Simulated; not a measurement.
Am31+, configuration [Kr] 4d10 4f14 5s2 5p2. All-electron calculation, non-relativistic Kohn-Sham, TPSS, spin-polarised, spherical densities, point nucleus; open shells are filled with parallel spins first (spin-orbit coupling, left out, can overturn this in heavy ions); meta-GGA in the generalised Kohn-Sham scheme; relativity is left out, which matters for an element this heavy. Program: a radial shooting solver on a logarithmic mesh with Libxc functionals.

Radial electron density D(r) = 4 pi r^2 rho(r):

r (bohr),D(r) (e/bohr),spin D(r)
0.002236,25.47,0.000160
0.002541,31.05,0.000301
0.002911,38.00,0.000556
0.003309,45.53,0.000958
0.003761,54.00,0.00161
0.004309,63.92,0.00273
0.004897,73.92,0.00442
0.00561,84.88,0.00725
0.006377,95.05,0.0114
0.007247,104.5,0.0176
0.008303,113.1,0.0276
0.009437,119.1,0.0413
0.01073,122.6,0.0608
0.01229,123.4,0.0898
0.01397,121.8,0.126
0.01587,118.7,0.173
0.01819,115.5,0.234
0.02067,114.4,0.300
0.02368,117.4,0.370
0.02691,125.2,0.427
0.03059,137.5,0.459
0.03505,153.2,0.448
0.03983,166.9,0.383
0.04527,175.5,0.269
0.05186,176.2,0.122
0.05895,169.3,0.0144
0.06753,158.4,0.00943
0.07676,151.2,0.157
0.08724,151.8,0.436
0.09995,160.8,0.751
0.1136,170.4,0.884
0.1291,172.1,0.727
0.1479,159.6,0.311
0.1681,138.5,-0.0106
0.1911,119.6,0.0941
0.2189,112.7,0.763
0.2488,118.4,1.51
0.285,125.4,1.71
0.324,120.1,1.08
0.3682,99.87,0.196
0.4218,69.92,0.0964
0.4794,44.58,1.32
0.5449,27.61,3.26
0.6243,17.50,4.65
0.7096,11.54,4.47
0.8064,6.816,3.16
0.9239,3.075,1.56
1.05,1.097,0.586
1.203,0.2590,0.145
1.367,0.04588,0.0267
1.554,0.005421,0.00329
1.78,0.0003416,0.000217

D(r) has 4 maxima, at r = 0.0119, 0.0490, 0.123, 0.292 bohr, and minima at 0.0203, 0.0812, 0.217 bohr, inside which lie 1.92, 11.41, 31.34 electrons.

Cost: the run behind this took 0.22 s on one thread (processor not recorded).
